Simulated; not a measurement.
Isolated molecules relaxed with PBE0-D4/def2-TZVP; ΔE leaves out vibrations. CBS: MP2 limit from def2 TZ/QZ plus the TZ coupled-cluster correction, frozen cores. This one scheme is used for every species. Functionals use def2-TZVPP. For Ga outer-core shells are correlated without core-valence functions, which leaves a few kJ/mol of doubt a bond. Scalar relativity is left out up to krypton. Each species was taken in one conformer, which may not be the lowest. Close contacts that the SMILES don't draw, and that count in the energies: Ga···S 2.58 Å in `[SiH3][CH](S)[GaH2]`.

Reaction (substitution at a C–Si bond): `[SiH3][CH]([SiH3])[GaH2]` + H₂S → `[SiH3][CH](S)[GaH2]` + SiH₄

```
             level  ΔE (kJ/mol)  difference from CCSD(T)/CBS
           PBE0-D4         57.9                         -1.4
           ωB97X-V         60.1                          0.8
           ωB97M-V         60.4                          1.1
          PBE-QIDH         60.4                          1.1
              PBE0         56.5                         -2.8
           r2SCAN0         58.9                         -0.4
      MP2/def2-SVP         59.5                          0.2
     HF/def2-TZVPP         70.3                         11.0
CCSD(T)/def2-TZVPP         60.4                          1.1
     MP2/CBS(def2)         58.8                         -0.5
       CCSD(T)/CBS         59.3                            0
```

Largest T1 diagnostic among the species: 0.013.

From PBE to PBE0 (25 % exact exchange), in def2-TZVPP and without D4, ΔE moves by +7.1 kJ/mol. Leaving LDA and LC-ωPBE aside and taking each functional with its dispersion term where it has one, the values, not all of them listed here, spread over 13.9 kJ/mol, from PBE-D4 to BHLYP-D4. LDA lies −4.7 kJ/mol from PBE without D4.

CCSD(T)/CBS has its own doubt, a few kJ/mol and more with outer-core shells, so smaller differences from it don't rank the levels.

Wall-clock times of runs on species here (3 to 13 atoms): PBE-D4/def2-TZVPP single point (4 runs), 0.2 to 3.9 s each; CCSD(T)/def2-SVP single point (4 runs), 0.15 to 9.5 s each; wB97X-V/def2-TZVPP single point (4 runs), 0.45 to 13 s each; BHLYP-D4/def2-TZVPP single point (4 runs), 0.5 to 75 s each; PBE0-D4/def2-TZVP relaxation (4 runs), 0.6 s to 2.4 min each; PBE0-D4/def2-TZVP vibrational analysis (4 runs), 2.9 s to 3.9 min each. They ran on 2 to 4 threads of Arm Neoverse V2 or Intel Xeon 6975P-C (where recorded). Some hosts were shared, and the program was a development build.
